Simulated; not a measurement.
A set of 12 reactions (substitution), with CCSD(T)/CBS values in kJ/mol:

```json
{"reaction": "`CC[CH2][SnH3]` + `[SiH3]SS` → `CCSS[SiH3]` + `[CH3][SnH3]`", "ΔE": "-20.6"}
{"reaction": "`C[S][Sn][Cl]` + `NBBr` → `CNBBr` + `[SH][Sn][Cl]`", "ΔE": "17.5"}
{"reaction": "`CSB(F)Cl` + `[F][Ti]([F])([SH])[Cl]` → `C[S][Ti]([F])([F])[Cl]` + `FB(S)Cl`", "ΔE": "-1.4"}
{"reaction": "`CCC(=O)O` + H₂S → `O=C(O)CS` + CH₄", "ΔE": "15.3"}
{"reaction": "`CC1=C(Cl)C1` + HI → `CC1=C(I)C1` + HCl", "ΔE": "-28.4"}
{"reaction": "`F[C@@H]([SiH3])[C@@H](F)Cl` + HCl → `FC([SiH3])Cl` + `FCCl`", "ΔE": "32.1"}
{"reaction": "`B[SiH](C)C#C` + `BS` → `BSC#C` + `B[SiH2]C`", "ΔE": "122.3"}
{"reaction": "`CCOCN` + H–F → `NCF` + `CCO`", "ΔE": "6.0"}
{"reaction": "`N=C=CC(=N)O` + CH₃NH₂ → `CNC(=N)O` + `C=C=N`", "ΔE": "-16.4"}
{"reaction": "`[CH3][AlH][B](C)F` + `CO[SiH](O)F` → `CO[SiH](F)OC` + `C[B](F)[AlH2]`", "ΔE": "100.1"}
{"reaction": "`C[O][W](=[NH])(=[NH])[OH]` + `CC(=N)S` → `C/N=C(\\C)S` + `[NH]=[W](=[NH])([OH])[OH]`", "ΔE": "-19.3"}
{"reaction": "`C#CC(=C)C` + `C[SeH]` → `C#C[Se]C` + `C=CC`", "ΔE": "25.2"}
```

Gas-phase electronic energies from the program, PBE0-D4/def2-TZVP geometries. CCSD(T)/CBS adds triple-zeta CCSD(T) − MP2 to the extrapolated MP2 energy (def2 sets, frozen cores). This one scheme is used for every species. DFT in def2-TZVPP. B3LYP here is the variant with VWN-RPA as its local correlation; programs differ in this. def2 core potentials past Kr. For Br, I, Se, Sn, Ti, W outer-core shells are correlated without core-valence functions, which leaves a few kJ/mol of doubt a bond. Scalar relativity is left out up to krypton. One conformer a species, not always the lowest.

(1) Give the mean, mean absolute and largest difference (level minus CCSD(T)/CBS, kJ/mol) for: r2SCAN-D4, B3LYP-D4, ωB97M-V, B2PLYP, PBE, r2SCAN, HF/def2-TZVPP, MP2/def2-TZVPP, HF/def2-QZVPP, MP2/def2-QZVPP, SCS-MP2/def2-QZVPP, HF/CBS(def2), MP2/CBS(def2), CCSD/CBS(def2). (Best estimate.)

The largest T1 diagnostic in the set is 0.025, for `[F][Ti]([F])([SH])[Cl]` (customary mark 0.02).

CCSD(T)/CBS is a level of theory with its own doubt, and the functionals carry their triple-zeta basis error, so these figures describe this set and don't rank the functionals.

Results:

(1) The program gave:
| level | mean | mean absolute | largest |
| --- | --- | --- | --- |
| r2SCAN-D4 | -2.3 | 5.4 | -21.8 |
| B3LYP-D4 | -1.4 | 4.7 | -11.1 |
| ωB97M-V | -1.3 | 3.4 | -9.3 |
| B2PLYP | -1.2 | 3.2 | -10.7 |
| PBE | -4.3 | 7.2 | -33.9 |
| r2SCAN | -2.5 | 5.6 | -22.2 |
| HF/def2-TZVPP | 3.3 | 14.4 | 60.5 |
| MP2/def2-TZVPP | -1.5 | 3.5 | -17.4 |
| HF/def2-QZVPP | 3.3 | 14.5 | 59.8 |
| MP2/def2-QZVPP | -1.6 | 4.1 | -17.6 |
| SCS-MP2/def2-QZVPP | -1.1 | 1.5 | -3.0 |
| HF/CBS(def2) | 3.3 | 14.5 | 59.7 |
| MP2/CBS(def2) | -1.7 | 4.7 | -17.4 |
| CCSD/CBS(def2) | 1.1 | 2.5 | 12.3 |

Wall-clock times of runs on species here (2 to 14 atoms): PBE0-D4/def2-TZVPP single point (47 runs), 0.15 to 12 s each on 2 to 4 threads, plus one NVIDIA H100 GPU for 2 of the runs; B97M-V/def2-TZVPP single point (39 runs), 0.45 to 25 s each on 2 to 4 threads, plus one NVIDIA H100 GPU for 2 of the runs; MP2/def2-QZVPP single point (37 runs), 4.7 to 70 s each on 2 to 4 threads, plus one NVIDIA H100 GPU for one of the runs; PBE0-D4/def2-TZVP vibrational analysis (37 runs), 1.2 s to 9.5 min each on 2 to 4 threads, plus one NVIDIA H100 GPU for one of the runs. They ran on various AMD EPYC, Arm Neoverse and Intel Xeon processors (where recorded). Some hosts and some GPUs were shared with other jobs. The program was a development build.
